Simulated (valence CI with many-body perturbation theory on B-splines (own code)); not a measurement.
# E1 line list for Fm87+

Computed by valence CI with perturbative core correlation (CI+MBPT): three valence electrons over a frozen Dirac-Fock core [Ne], radial functions for each j: 11 s, 11 p, 9 d, 7 f, 5 g, 2 h, 1 i, with the one-electron correlation potential Σ1, the two-electron term Σ2, the three-electron term Σ3, Breit, model QED; selected CI, second order for the rest (own B-spline code, finite nucleus).

No measured spectrum was set against this ion. As an estimate, large intervals hold to a few tenths of a per cent, small ones and those within an open d or f shell to about a per cent.

Lines 151 to 200 of 277 in falling wavelength, among levels below 37531 × 10³ cm⁻¹, chosen from the strongest by gf and those to the six lowest levels. Wavelengths and rates use the calculated energies. Electric multipoles are in the length gauge, E1 and E2 with the static RPA response of the core. Weak lines are less certain than strong ones. Lines between different terms over intervals too small for the method are left out, as are lines whose strength nearly cancels. The highest levels of a list are the least certain.

Levels are named by their leading jj configuration (3d3/2^4 stands for four electrons in 3d with j = 3/2), which in mixed levels can hold well under half, so a name can repeat and another be missing. Letters in brackets count levels of one name in rising energy.

```
λ vac (Å)                          Upper                       Lower   A (s⁻¹)  S (a.u.) with core polarisation  S without
    6.431     (3s 3d3/2 3d5/2) J=3/2 [a]  (3s 3p1/2 3d5/2) J=5/2 [b]  1.92e+12                         1.01e-03   1.02e-03
    6.430     (3s 3d3/2 3d5/2) J=7/2 [a]  (3s 3p1/2 3d5/2) J=5/2 [b]  1.01e+12                         1.06e-03   1.07e-03
    6.429         (3s 3p1/2 3p3/2) J=1/2          (3s^2 3p1/2) J=1/2  5.24e+13                         1.37e-02   1.39e-02
    6.428     (3s 3p3/2 3d3/2) J=5/2 [b]  (3s 3p1/2 3p3/2) J=3/2 [b]  1.23e+13                         9.71e-03   9.81e-03
    6.427     (3s 3p3/2 3d3/2) J=5/2 [a]  (3s 3p1/2 3p3/2) J=3/2 [a]  5.15e+12                         4.05e-03   4.09e-03
    6.420  (3p1/2 3p3/2 3d3/2) J=3/2 [a]  (3s 3p1/2 3d3/2) J=3/2 [a]  1.98e+13                         1.04e-02   1.05e-02
    6.417  (3p1/2 3p3/2 3d3/2) J=3/2 [b]      (3s 3p1/2 3d3/2) J=1/2  4.14e+13                         2.16e-02   2.19e-02
    6.417             (3s 3d3/2^2) J=5/2  (3s 3p1/2 3d3/2) J=3/2 [b]  7.10e+13                         5.56e-02   5.62e-02
    6.416  (3p1/2 3p3/2 3d5/2) J=7/2 [b]  (3s 3p1/2 3d5/2) J=5/2 [a]  1.29e+13                         1.35e-02   1.37e-02
    6.415     (3s 3p3/2 3d5/2) J=3/2 [b]          (3s^2 3d5/2) J=5/2  4.83e+13                         2.52e-02   2.54e-02
    6.415     (3s 3d3/2 3d5/2) J=5/2 [a]      (3s 3p1/2 3d5/2) J=7/2  3.98e+12                         3.11e-03   3.15e-03
    6.407     (3s 3p3/2 3d5/2) J=5/2 [b]          (3s^2 3d5/2) J=5/2  4.48e+13                         3.49e-02   3.53e-02
    6.405     (3s 3p3/2 3d3/2) J=3/2 [a]      (3s 3p1/2 3p3/2) J=5/2  9.09e+11                         4.72e-04   4.78e-04
    6.403  (3p1/2 3p3/2 3d3/2) J=1/2 [a]  (3s 3p1/2 3d3/2) J=3/2 [a]  3.48e+13                         9.03e-03   9.13e-03
    6.396             (3s 3p3/2^2) J=3/2          (3s^2 3p3/2) J=3/2  7.77e+13                         4.02e-02   4.06e-02
    6.395             (3s 3d3/2^2) J=3/2       (3p1/2^2 3p3/2) J=3/2  1.61e+13                         8.31e-03   8.40e-03
    6.382  (3p1/2 3p3/2 3d5/2) J=5/2 [b]  (3s 3p1/2 3d5/2) J=5/2 [a]  1.10e+13                         8.50e-03   8.59e-03
    6.380     (3s 3d3/2 3d5/2) J=7/2 [a]      (3s 3p1/2 3d5/2) J=7/2  2.77e+13                         2.84e-02   2.87e-02
    6.380         (3s 3p3/2 3d3/2) J=7/2      (3s 3p1/2 3p3/2) J=5/2  2.85e+13                         2.92e-02   2.96e-02
    6.378  (3p1/2 3p3/2 3d3/2) J=5/2 [b]       (3p1/2^2 3p3/2) J=3/2  1.37e+13                         1.05e-02   1.06e-02
    6.376  (3p1/2 3p3/2 3d3/2) J=5/2 [b]      (3s 3p1/2 3d3/2) J=5/2  1.65e+13                         1.26e-02   1.28e-02
    6.374          (3p1/2 3p3/2^2) J=3/2  (3s 3p1/2 3p3/2) J=3/2 [a]  7.17e+12                         3.66e-03   3.70e-03
    6.371     (3s 3p3/2 3d3/2) J=3/2 [b]      (3s 3p1/2 3p3/2) J=1/2  2.83e+13                         1.44e-02   1.46e-02
    6.358  (3p1/2 3p3/2 3d3/2) J=1/2 [b]       (3p1/2^2 3p3/2) J=3/2  2.55e+13                         6.46e-03   6.54e-03
    6.356     (3s 3p3/2 3d3/2) J=5/2 [b]      (3s 3p1/2 3p3/2) J=5/2  3.86e+13                         2.94e-02   2.97e-02
    6.346         (3s 3p1/2 3d3/2) J=1/2          (3s 3p1/2^2) J=1/2  3.94e+13                         9.95e-03   1.01e-02
    6.344     (3s 3d3/2 3d5/2) J=5/2 [b]      (3s 3p1/2 3d5/2) J=3/2  2.06e+13                         1.56e-02   1.58e-02
    6.338     (3s 3d3/2 3d5/2) J=5/2 [a]  (3s 3p1/2 3d5/2) J=5/2 [a]  2.69e+13                         2.03e-02   2.05e-02
    6.335          (3p1/2 3d3/2^2) J=1/2       (3p1/2^2 3d3/2) J=3/2  3.03e+13                         7.60e-03   7.69e-03
    6.333     (3s 3d3/2 3d5/2) J=7/2 [b]  (3s 3p1/2 3d5/2) J=5/2 [b]  4.08e+13                         4.10e-02   4.14e-02
    6.332             (3s 3d3/2^2) J=1/2  (3s 3p1/2 3d3/2) J=3/2 [b]  5.19e+13                         1.30e-02   1.32e-02
    6.331     (3s 3d3/2 3d5/2) J=5/2 [b]  (3s 3p1/2 3d5/2) J=5/2 [b]  2.99e+13                         2.25e-02   2.27e-02
    6.330          (3p1/2 3d3/2^2) J=3/2       (3p1/2^2 3d3/2) J=3/2  5.91e+13                         2.96e-02   3.00e-02
    6.323     (3s 3p3/2 3d3/2) J=1/2 [a]  (3s 3p1/2 3p3/2) J=3/2 [a]  2.96e+13                         7.38e-03   7.47e-03
    6.317         (3s 3d3/2 3d5/2) J=9/2      (3s 3p1/2 3d5/2) J=7/2  5.23e+13                         6.51e-02   6.59e-02
    6.315  (3p1/2 3p3/2 3d5/2) J=3/2 [b]  (3s 3p1/2 3d5/2) J=5/2 [a]  1.03e+13                         5.11e-03   5.17e-03
    6.314     (3s 3p3/2 3d3/2) J=3/2 [a]  (3s 3p1/2 3p3/2) J=3/2 [a]  5.43e+13                         2.70e-02   2.73e-02
    6.307     (3s 3d3/2 3d5/2) J=3/2 [b]      (3s 3p1/2 3d5/2) J=3/2  3.71e+13                         1.84e-02   1.86e-02
    6.304     (3s 3d3/2 3d5/2) J=3/2 [a]  (3s 3p1/2 3d5/2) J=5/2 [a]  2.55e+13                         1.26e-02   1.28e-02
    6.304     (3s 3d3/2 3d5/2) J=7/2 [a]  (3s 3p1/2 3d5/2) J=5/2 [a]  9.32e+12                         9.22e-03   9.33e-03
    6.297     (3s 3p3/2 3d3/2) J=3/2 [b]  (3s 3p1/2 3p3/2) J=3/2 [b]  4.29e+13                         2.12e-02   2.14e-02
    6.293     (3s 3d3/2 3d5/2) J=3/2 [b]  (3s 3p1/2 3d5/2) J=5/2 [b]  2.17e+13                         1.07e-02   1.08e-02
    6.293             (3s 3d3/2^2) J=3/2  (3s 3p1/2 3d3/2) J=3/2 [a]  3.61e+13                         1.78e-02   1.80e-02
    6.285     (3s 3d3/2 3d5/2) J=7/2 [b]      (3s 3p1/2 3d5/2) J=7/2  7.28e+12                         7.14e-03   7.22e-03
    6.283          (3p1/2 3p3/2^2) J=1/2  (3s 3p1/2 3p3/2) J=3/2 [a]  1.13e+11                         2.77e-05   2.81e-05
    6.282     (3s 3d3/2 3d5/2) J=5/2 [b]      (3s 3p1/2 3d5/2) J=7/2  3.45e+12                         2.54e-03   2.57e-03
    6.280  (3p1/2 3p3/2 3d3/2) J=3/2 [b]       (3p1/2^2 3p3/2) J=3/2  3.65e+13                         1.78e-02   1.80e-02
    6.279     (3s 3p1/2 3d3/2) J=3/2 [b]          (3s 3p1/2^2) J=1/2  7.34e+13                         3.59e-02   3.63e-02
    6.279     (3s 3p3/2 3d3/2) J=1/2 [b]      (3s 3p1/2 3p3/2) J=1/2  4.79e+13                         1.17e-02   1.18e-02
    6.271             (3s^2 3d3/2) J=3/2          (3s^2 3p1/2) J=1/2  7.53e+13                         3.67e-02   3.71e-02
```

Cost: the run behind this took 96 s on one thread of Arm Neoverse V1. The host was shared with other jobs.
